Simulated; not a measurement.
Species: Cm I. Configuration: [Rn] 5f7 6d1 7s2 (the NIST ground configuration).

Method: Dirac Kohn-Sham, BLYP, spin-unpolarised, spherical densities, finite nucleus; open shells fill j = l - 1/2 first; Fermi nuclear charge, rms radius 5.8153 fm; computed with a radial shooting solver on a logarithmic mesh with Libxc functionals.

Energy parts (Ry):
part                        energy
total                  -62681.7639
kinetic                 78527.6256
electron-nucleus      -163390.0790
Hartree                 23219.7088
exchange-correlation    -1039.0194

Orbitals (lengths in bohr, moments of r in powers of bohr):
orbital	occ.	eigenvalue (Ry)	<r^2>	small-component weight
1s1/2	2	-9435.078	0.0002319	1.41e-01
2s1/2	2	-1791.425	0.003390	3.35e-02
2p1/2	2	-1732.288	0.002309	3.37e-02
2p3/2	4	-1383.894	0.003468	2.79e-02
3s1/2	2	-458.5076	0.02196	1.16e-02
3p1/2	2	-431.0241	0.01961	1.15e-02
3p3/2	4	-349.8588	0.02568	9.85e-03
3d3/2	4	-306.1116	0.01916	9.74e-03
3d5/2	6	-290.0496	0.02076	9.33e-03
4s1/2	2	-119.8163	0.1009	4.27e-03
4p1/2	2	-107.1643	0.09998	4.17e-03
4p3/2	4	-85.54843	0.1265	3.52e-03
4d3/2	4	-65.37735	0.1245	3.30e-03
4d5/2	6	-61.46047	0.1327	3.15e-03
4f5/2	6	-34.89849	0.1232	2.81e-03
4f7/2	8	-33.84101	0.1272	2.75e-03
5s1/2	2	-27.23289	0.4218	1.43e-03
5p1/2	2	-22.13999	0.4532	1.33e-03
5p3/2	4	-16.75248	0.5738	1.10e-03
5d3/2	4	-9.25988	0.7086	8.93e-04
5d5/2	6	-8.45562	0.7592	8.41e-04
5f5/2	6	-0.48976	1.859	4.16e-04
5f7/2	1	-0.38847	2.013	3.94e-04
6s1/2	2	-4.03669	2.037	3.50e-04
6p1/2	2	-2.53092	2.552	2.80e-04
6p3/2	4	-1.66442	3.520	2.03e-04
6d3/2	1	-0.15468	11.79	6.63e-05
6d5/2	0	-0.11442	14.42	5.49e-05
7s1/2	2	-0.31739	16.91	3.91e-05

The highest occupied level is 6d3/2 at -2.104 eV. For comparison, the ionisation energy in NIST's Atomic Spectra Database is 5.992 eV (measured). In exact Kohn-Sham theory the highest level is minus the ionisation energy, but local and semilocal functionals leave it too shallow, through self-interaction and a potential that decays too fast; potentials with the right tail come closer. The density falls to 0.001 e/bohr^3 at r = 5.21 bohr.

Beside tabulated values, note that spin-unpolarised runs miss the spin-polarisation part of the exchange energy of open shells.

The calculation behind this took 0.29 s (wall time) on one thread (processor not recorded).
